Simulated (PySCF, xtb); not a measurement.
CH₃Cl₂ISi, SMILES C[Si](Cl)(Cl)I.

Harmonic wavenumbers (cm⁻¹) from GFN2-xTB (xtb) at its own minimum, in rising order: 103, 113, 113, 154, 164, 170, 343, 483, 518, 757, 838, 842, 1376, 1461, 1463, 3036, 3040, 3045.

Q: What does PBE-D3(BJ)/def2-SVP (PySCF 2.14.0) give at its own minimum? (The exact figures need the calculation; the answer reports its results.)

A: 115, 125, 167, 169, 192, 195, 333, 503, 567, 727, 779, 787, 1214, 1368, 1371, 2983, 3093, 3099. Paired by order, the mean absolute difference is 49 cm⁻¹ and the zero-point energies are 25.8 and 25.4 kcal/mol.
